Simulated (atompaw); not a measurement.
Pr (Z = 59) PAW (atompaw): all-electron and pseudo phase curves

| Property | Result |
| --- | --- |
| Element | praseodymium |
| Generator | atompaw 4.2.0.5 |
| Type | PAW |
| Functional | PBE |
| Relativity | scalar-relativistic |
| Frozen core | [Kr] 4d10 |
| Valence charge | 13 |
| Reference configuration | 4f2 5s2 5p6 5d0 6s0 6p0 (charge +3) |
| Partial waves | 5s (bound): rc 1.80 bohr; 6s (bound, empty): rc 3.00 bohr; 5p (bound): rc 2.20 bohr; 6p (bound, empty): rc 3.00 bohr; 5d (bound, empty): rc 3.00 bohr; 5d channel at -1.25 Ry: rc 3.00 bohr; 4f (bound): rc 1.50 bohr; 4f channel at 0.6 Ry: rc 1.50 bohr |
| Local potential | ultrasoft scheme with l = 4 at 0 Ry, radius 2.40 bohr |
| Core correction | smooth core density matched at 2.65 bohr |
| Augmentation charge | sinc compensation charge, radius 2.90 bohr; PAW radius 3.00 bohr; waves and projectors: custom polynom vanderbiltortho |

The phase is arctan(r·u′/u) with u = r·R(r), unwrapped; energies in Ry, scanned from -7 to 5 Ry. A pole is an energy at which the radial function vanishes at the test radius. The pseudo phase is shifted by a multiple of π to meet the all-electron one at the reference energy, and phase errors are pseudo minus all-electron; the curves can meet again beyond the range given. Levels narrower than the energy grid can be missing from the lists of poles.

| channel | radius (bohr) | reference energy (Ry) | poles, all-electron | poles, pseudo | unbroken range about the reference energy with phases within 0.05 rad | phase error 1 Ry above the reference energy (rad) |
| --- | --- | --- | --- | --- | --- | --- |
| s | 3.02 | -1.54 | -4.76, 0.94 | -4.76, 0.33, 3.06 | below 0.1 | -0.024 |
| p | 3.02 | -1.20 | -3.29, 2.16 | -3.29, 1.38 | below 0.8 | -0.045 |
| d | 3.02 | -1.76 | -1.16, 4.28 | -1.16, 4.19 | the whole range | +0.000 |
| f | 3.02 | -2.19 | -2.16, 1.47 | -2.16, 1.50 | below 2.8 | +0.008 |

Phases in the p channel:

```json
{"E (Ry)": "-7.00", "all-electron": "1.417", "pseudo": "1.416"}
{"E (Ry)": "-6.76", "all-electron": "1.413", "pseudo": "1.412"}
{"E (Ry)": "-6.52", "all-electron": "1.408", "pseudo": "1.407"}
{"E (Ry)": "-6.28", "all-electron": "1.402", "pseudo": "1.401"}
{"E (Ry)": "-6.04", "all-electron": "1.396", "pseudo": "1.395"}
{"E (Ry)": "-5.80", "all-electron": "1.390", "pseudo": "1.389"}
{"E (Ry)": "-5.56", "all-electron": "1.382", "pseudo": "1.381"}
{"E (Ry)": "-5.32", "all-electron": "1.373", "pseudo": "1.371"}
{"E (Ry)": "-5.08", "all-electron": "1.362", "pseudo": "1.360"}
{"E (Ry)": "-4.84", "all-electron": "1.348", "pseudo": "1.346"}
{"E (Ry)": "-4.60", "all-electron": "1.329", "pseudo": "1.328"}
{"E (Ry)": "-4.36", "all-electron": "1.303", "pseudo": "1.301"}
{"E (Ry)": "-4.12", "all-electron": "1.257", "pseudo": "1.255"}
{"E (Ry)": "-3.88", "all-electron": "1.152", "pseudo": "1.149"}
{"E (Ry)": "-3.64", "all-electron": "0.500", "pseudo": "0.493"}
{"E (Ry)": "-3.40", "all-electron": "-1.445", "pseudo": "-1.445"}
{"E (Ry)": "-3.16", "all-electron": "-1.649", "pseudo": "-1.650"}
{"E (Ry)": "-2.92", "all-electron": "-1.720", "pseudo": "-1.721"}
{"E (Ry)": "-2.68", "all-electron": "-1.765", "pseudo": "-1.766"}
{"E (Ry)": "-2.44", "all-electron": "-1.803", "pseudo": "-1.804"}
{"E (Ry)": "-2.20", "all-electron": "-1.842", "pseudo": "-1.843"}
{"E (Ry)": "-1.96", "all-electron": "-1.886", "pseudo": "-1.887"}
{"E (Ry)": "-1.72", "all-electron": "-1.943", "pseudo": "-1.944"}
{"E (Ry)": "-1.48", "all-electron": "-2.021", "pseudo": "-2.021"}
{"E (Ry)": "-1.24", "all-electron": "-2.139", "pseudo": "-2.139"}
{"E (Ry)": "-1.00", "all-electron": "-2.338", "pseudo": "-2.339"}
{"E (Ry)": "-0.76", "all-electron": "-2.705", "pseudo": "-2.713"}
{"E (Ry)": "-0.52", "all-electron": "-3.299", "pseudo": "-3.331"}
{"E (Ry)": "-0.28", "all-electron": "-3.853", "pseudo": "-3.898"}
{"E (Ry)": "-0.04", "all-electron": "-4.172", "pseudo": "-4.217"}
{"E (Ry)": "0.20", "all-electron": "-4.348", "pseudo": "-4.391"}
{"E (Ry)": "0.44", "all-electron": "-4.454", "pseudo": "-4.498"}
{"E (Ry)": "0.68", "all-electron": "-4.524", "pseudo": "-4.571"}
{"E (Ry)": "0.92", "all-electron": "-4.574", "pseudo": "-4.627"}
{"E (Ry)": "1.16", "all-electron": "-4.612", "pseudo": "-4.673"}
{"E (Ry)": "1.40", "all-electron": "-4.643", "pseudo": "-4.716"}
{"E (Ry)": "1.64", "all-electron": "-4.668", "pseudo": "-4.760"}
{"E (Ry)": "1.88", "all-electron": "-4.690", "pseudo": "-4.810"}
{"E (Ry)": "2.12", "all-electron": "-4.710", "pseudo": "-4.877"}
{"E (Ry)": "2.36", "all-electron": "-4.727", "pseudo": "-4.986"}
{"E (Ry)": "2.60", "all-electron": "-4.744", "pseudo": "-5.227"}
{"E (Ry)": "2.84", "all-electron": "-4.761", "pseudo": "-6.015"}
{"E (Ry)": "3.08", "all-electron": "-4.777", "pseudo": "-7.114"}
{"E (Ry)": "3.32", "all-electron": "-4.795", "pseudo": "-7.466"}
{"E (Ry)": "3.56", "all-electron": "-4.814", "pseudo": "-7.600"}
{"E (Ry)": "3.80", "all-electron": "-4.834", "pseudo": "-7.671"}
{"E (Ry)": "4.04", "all-electron": "-4.858", "pseudo": "-7.715"}
{"E (Ry)": "4.28", "all-electron": "-4.887", "pseudo": "-7.746"}
{"E (Ry)": "4.52", "all-electron": "-4.924", "pseudo": "-7.770"}
{"E (Ry)": "4.76", "all-electron": "-4.973", "pseudo": "-7.789"}
{"E (Ry)": "5.00", "all-electron": "-5.044", "pseudo": "-7.804"}
```

Time and hardware: the atompaw run behind this took 6.8 s of wall time on one thread (processor not recorded).
